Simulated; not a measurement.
The numbers below are computed, except where a source is named.
Pu+, configuration [Xe] 4f14 5d10 5f6 6s1.75 6p6 7s1.25 (fractional occupations, a model configuration).

Code: a radial shooting solver on a logarithmic mesh with Libxc functionals. Model: scalar-relativistic Kohn-Sham, r2SCAN, spin-unpolarised, spherical densities, finite nucleus; meta-GGA in the generalised Kohn-Sham scheme; Fermi nuclear charge, rms radius 5.8948 fm.

Energy parts (hartree):
total: -29551.9418
kinetic: 35024.2646
electron-nucleus: -75032.9731
Hartree: 10947.4577
exchange-correlation: -490.6911

Orbitals (lengths in bohr, moments of r in powers of bohr):
| orbital | occ. | eigenvalue (hartree) | <r> |
|---|---|---|---|
| 1s | 2 | -4495.109 | 0.01322 |
| 2s | 2 | -849.0267 | 0.05548 |
| 2p | 6 | -700.3900 | 0.05199 |
| 3s | 2 | -216.5883 | 0.1431 |
| 3p | 6 | -175.3959 | 0.1478 |
| 3d | 10 | -140.6443 | 0.1347 |
| 4s | 2 | -56.36503 | 0.3092 |
| 4p | 6 | -42.87309 | 0.3336 |
| 4d | 10 | -29.59949 | 0.3460 |
| 4f | 14 | -15.70355 | 0.3405 |
| 5s | 2 | -12.82321 | 0.6414 |
| 5p | 6 | -8.62253 | 0.7219 |
| 5d | 10 | -4.24449 | 0.8438 |
| 5f | 6 | -0.33111 | 1.384 |
| 6s | 1.75 | -2.10960 | 1.422 |
| 6p | 6 | -1.11414 | 1.761 |
| 6d | 0 | -0.26152 | 2.970 |
| 7s | 1.25 | -0.33592 | 3.785 |
| 7p | 0 | -0.18267 | 4.771 |

The highest occupied level is 5f at -9.010 eV. The electron density at the nucleus is 8.022e+06 e/bohr^3 (large components only).

Cost: the run behind this needed 0.19 s of wall time on one thread (processor not recorded).
